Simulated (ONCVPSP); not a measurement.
At (Z = 85): excitation energies, all-electron against ONCV

At, optimised norm-conserving Vanderbilt (ONCV), made with ONCVPSP 4.0.1 (PBE, scalar-relativistic). Core [Xe], reference 4f14 5d10 6s2 6p5. Waves: 6s: rc 1.80 bohr, ncon 4, nbas 9, qcut 2.8 1/bohr, 2 projectors, debl 3.1 Ha; 6p: rc 2.00 bohr, ncon 5, nbas 8, qcut 4.6 1/bohr, 1 projector; 5d: rc 1.85 bohr, ncon 3, nbas 8, qcut 9 1/bohr, 2 projectors, debl 1.5 Ha; 4f: rc 0.55 bohr, ncon 3, nbas 7, qcut 35.1 1/bohr, 1 projector. Local part: polynomial inside 0.35 bohr (lpopt 2, dvloc0 3 Ha). Core correction: Teter function, fcfact 2.5, rcfact 1.65.

Energies are relative to the spin-unpolarised reference configuration 4f14 5d10 6s2 6p5; without spin polarisation the order of configurations can differ from experiment.

| valence configuration | charge | ΔE all-electron (eV) | error AE − PS (meV) |
| --- | --- | --- | --- |
| 4f14 5d10 6s2 6p4 | +1 | 10.485 | -2.5 |
| 4f14 5d10 6s2 6p2 | +3 | 56.815 | -4.4 |
| 4f14 5d10 6s1 6p5 | +1 | 24.024 | -3.6 |

Task: What are ΔE and the potential's error for 4f14 5d10 6s2 6p3?

Result: ΔE = 29.187 eV all-electron; the error (AE − PS) is -2.8 meV.

Note: ghosts flagged at negative energy: s at -1744.0 eV, s at -392.3 eV, p at -1418.4 eV, p at -214.8 eV, d at -3622.9 eV; GHOST(+) flagged for s at 161.4 eV. A true bound ghost makes a file unfit for plane-wave use.

Cost: the ONCVPSP run behind this took 3.6 s of wall time on one thread (processor not recorded).
